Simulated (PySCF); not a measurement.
Structure elucidation problem

An unknown has the formula CH9ClO2Si3. Its calculated NMR data are:

1H NMR (400 MHz, computed): δ 5.61 (d, 1H), 5.43 (d, 1H), 5.24 (s, 3H), 4.96 (q, 1H), 0.28 (d, 3H).

13C{1H} NMR (computed): δ 2.6 (CH3).

How the numbers were obtained: shielding tensors at PBE0/pcSseg-1 (GIAO), coordinates at the GFN2-xTB level, in PySCF 2.14 (no solvent, one conformer, no relativistic terms, fast rotation and ring inversion assumed for equivalent nuclei).

Chemical shifts δ = σref − σ; TMS for 1H and 13C, all at this level.

Question: Choose the structure that fits.
A. [SiH3]CO[SiH2]O[SiH2]Cl
B. CO[Si@@H](O[SiH3])[SiH2]Cl
C. C[Si@@H](O[SiH3])O[SiH2]Cl
D. CO[Si@@H]([SiH3])O[SiH2]Cl
E. C[Si@]([SiH3])(Cl)O[SiH2]O
F. [SiH3]O[SiH2]OC[SiH2]Cl

Answer: C. 

- Rings plus π bonds: 0.
- Carbon types of the structure: 1 × CH3, leaving 6 H on heteroatoms.
- δC 2.6: methyl carbon bonded to Si; an electropositive neighbour leaves it electron-rich and shielded.
- δH 5.61, 5.43: hydrogen on a silicon bonded to Cl, O.
- δH 5.24: hydrogen on a silicon bonded to O.
- δH 4.96: hydrogen on a silicon bonded to C, 2 O.
- δH 0.28: hydrogen on a methyl carbon bonded to Si; an electropositive neighbour shields it, as in TMS itself.

The others: [SiH3]O[SiH2]OC[SiH2]Cl would give 4 signals for carbon-bound and other non-exchanging H, not 5; CO[Si@@H](O[SiH3])[SiH2]Cl has carbons computed at 52.7; CO[Si@@H]([SiH3])O[SiH2]Cl has carbons computed at 53.2; C[Si@]([SiH3])(Cl)O[SiH2]O would give 4 signals for carbon-bound and other non-exchanging H, not 5; [SiH3]CO[SiH2]O[SiH2]Cl would give 4 signals for carbon-bound and other non-exchanging H, not 5.

Shifts are as computed. Against solution values, carbons near 30 ppm lie about +3 ppm off and those near 130 ppm about +5 ppm. Of 1211 compounds with measured shifts, 218 miss one by over three times the rms of a fit or turn the order of signals round; such compounds aren't used in these exercises. No couplings were computed; multiplicities are counted from neighbouring protons, with m where these are inequivalent, close in shift, in a saturated or five-membered ring or joined by F or P, and br s for small geminal =CH2 splittings.

Cost: 6 timed runs behind this (PBE0/pcSseg-1 NMR shielding; inputs of 16 atoms) took 28 to 60 s of wall time each (median 58 s), on one thread of various Arm Neoverse and Intel Xeon processors. The hosts were shared with other jobs, which can slow a run.
